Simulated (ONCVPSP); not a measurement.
**Reading a pseudo-wave (Cm (Z = 96))**

Columns: radius, all-electron u(r) and pseudo u(r) of the 6d shell (level -2.01 eV) of curium in the configuration [Xe] 4f14 5d10 5f7 6s2 6p6 6d1 7s2; PBE, scalar-relativistic, ONCV scheme, ONCVPSP 4.0.1.

```json
{"r (bohr)": "0.185", "all-electron": "0.0948", "pseudo": "0.0016"}
{"r (bohr)": "0.370", "all-electron": "0.0289", "pseudo": "0.0121"}
{"r (bohr)": "0.555", "all-electron": "-0.2291", "pseudo": "0.0387"}
{"r (bohr)": "0.740", "all-electron": "-0.2215", "pseudo": "0.0853"}
{"r (bohr)": "0.925", "all-electron": "-0.0567", "pseudo": "0.1514"}
{"r (bohr)": "1.110", "all-electron": "0.1367", "pseudo": "0.2324"}
{"r (bohr)": "1.295", "all-electron": "0.3020", "pseudo": "0.3208"}
{"r (bohr)": "1.480", "all-electron": "0.4248", "pseudo": "0.4075"}
{"r (bohr)": "1.665", "all-electron": "0.5076", "pseudo": "0.4844"}
{"r (bohr)": "1.850", "all-electron": "0.5579", "pseudo": "0.5452"}
{"r (bohr)": "2.035", "all-electron": "0.5839", "pseudo": "0.5864"}
{"r (bohr)": "2.220", "all-electron": "0.5925", "pseudo": "0.6073"}
{"r (bohr)": "2.405", "all-electron": "0.5891", "pseudo": "0.6096"}
{"r (bohr)": "2.590", "all-electron": "0.5776", "pseudo": "0.5973"}
{"r (bohr)": "2.775", "all-electron": "0.5609", "pseudo": "0.5754"}
{"r (bohr)": "2.960", "all-electron": "0.5408", "pseudo": "0.5492"}
{"r (bohr)": "3.145", "all-electron": "0.5189", "pseudo": "0.5223"}
{"r (bohr)": "3.330", "all-electron": "0.4958", "pseudo": "0.4966"}
{"r (bohr)": "3.515", "all-electron": "0.4722", "pseudo": "0.4722"}
{"r (bohr)": "3.700", "all-electron": "0.4484", "pseudo": "0.4484"}
{"r (bohr)": "3.885", "all-electron": "0.4247", "pseudo": "0.4247"}
{"r (bohr)": "4.070", "all-electron": "0.4014", "pseudo": "0.4014"}
{"r (bohr)": "4.255", "all-electron": "0.3786", "pseudo": "0.3786"}
{"r (bohr)": "4.440", "all-electron": "0.3564", "pseudo": "0.3564"}
{"r (bohr)": "4.625", "all-electron": "0.3350", "pseudo": "0.3350"}
{"r (bohr)": "4.810", "all-electron": "0.3144", "pseudo": "0.3144"}
```

How many radial nodes do the two functions have?

The all-electron 6d function has n − l − 1 = 3 (the table is too coarse to show those close to the nucleus); the pseudo-wave has 0, since the states of the same l below it are removed with the core.

At about which radius was the pseudo-wave matched?

3.70 bohr, where the columns begin to agree (steps of 0.18 bohr).

Is the pseudo-wave norm-conserving?

Yes: the ONCV scheme keeps the norm inside the radius equal to the all-electron one, which fixes the energy derivative of the logarithmic derivative at the level.

Timing: the ONCVPSP run behind this took 5.9 s (wall time) on one thread (processor not recorded).
